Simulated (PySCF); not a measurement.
Ligands exchanged one at a time, Ge OCH3-SH. Isolated molecules, 0 K electronic values unless said otherwise. One relaxed conformer stands for each flexible species; it need not be the lowest. Strings in code marks are SMILES.

The LUMO from two functionals at the same geometries (PBE0-D4/def2-SVP), both in PySCF: PBE-D3(BJ)/def2-TZVP and B3LYP-D3(BJ)/def2-TZVP. B3LYP has the VWN-RPA correlation part, as in Gaussian. 

| species | B3LYP-D3(BJ)/def2-TZVP (eV) |
|---|---|
| 0 of 4 OCH3 replaced by SH (`C[O][Ge]([O]C)([O]C)[O]C`) | -0.06 |
| 1 of 4 OCH3 replaced by SH (`C[O][Ge]([O]C)([SH])[O]C`) | -0.38 |
| 2 of 4 OCH3 replaced by SH | -0.84 |
| 3 of 4 OCH3 replaced by SH (`C[O][Ge]([SH])([SH])[SH]`) | -1.33 |
| 4 of 4 OCH3 replaced by SH (`[Ge]([SH])([SH])([SH])[SH]`) | -1.65 |

**Question.** What does PBE-D3(BJ)/def2-TZVP give for each?

**Answer.** 
- 0 of 4 OCH3 replaced by SH (`C[O][Ge]([O]C)([O]C)[O]C`): -0.83
- 1 of 4 OCH3 replaced by SH (`C[O][Ge]([O]C)([SH])[O]C`): -1.13
- 2 of 4 OCH3 replaced by SH: -1.54
- 3 of 4 OCH3 replaced by SH (`C[O][Ge]([SH])([SH])[SH]`): -2.00
- 4 of 4 OCH3 replaced by SH (`[Ge]([SH])([SH])([SH])[SH]`): -2.30
Over these rows, drawn at random from the members with no instability flagged (it was tested for open shells, ions and some series alone), PBE minus B3LYP-D3(BJ): mean -0.70 eV, from -0.77 eV to -0.65 eV.
